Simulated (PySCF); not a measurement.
Isomers of [C5H5ClN]+ (charge +1), one GFN2-xTB conformer each. Single-point energies are computed at PBE0/pcSseg-1 (PySCF, gas phase, no added dispersion term), electronic only.

```csv
SMILES,GFN2-xTB relative energy (kJ/mol)
Clc1cc[nH+]cc1,0.0
Clc1ccc[nH+]c1,15.0
```

Q: What does PBE0/pcSseg-1 give for the same structures?

A: 
```tsv
SMILES	PBE0/pcSseg-1 E (Eh)	PBE0/pcSseg-1 (kJ/mol)	GFN2-xTB (kJ/mol)	point group
Clc1cc[nH+]cc1	-707.75077	0.0	0.0	C2v
Clc1ccc[nH+]c1	-707.74553	13.8	15.0	Cs
```

Both levels put the same isomer lowest. Neighbours under 21 kJ/mol apart (Clc1cc[nH+]cc1 and Clc1ccc[nH+]c1) can change places with a better method, another conformer or zero-point energy.

Q: Which frontier levels and rotational constants go with these structures?

A: 
```json
{"SMILES": "Clc1cc[nH+]cc1", "HOMO (eV, PBE0/pcSseg-1)": "-13.12", "LUMO (eV)": "-7.14", "A, B, C (MHz)": "5881, 1563, 1235"}
{"SMILES": "Clc1ccc[nH+]c1", "HOMO (eV, PBE0/pcSseg-1)": "-12.70", "LUMO (eV)": "-7.21", "A, B, C (MHz)": "5721, 1580, 1238"}
```

Cost: of two timed runs behind this (PBE0/pcSseg-1 NMR shielding; inputs of 12 atoms), the shorter took 14 s of wall time and the longer 24 s, on one thread (processor not recorded).
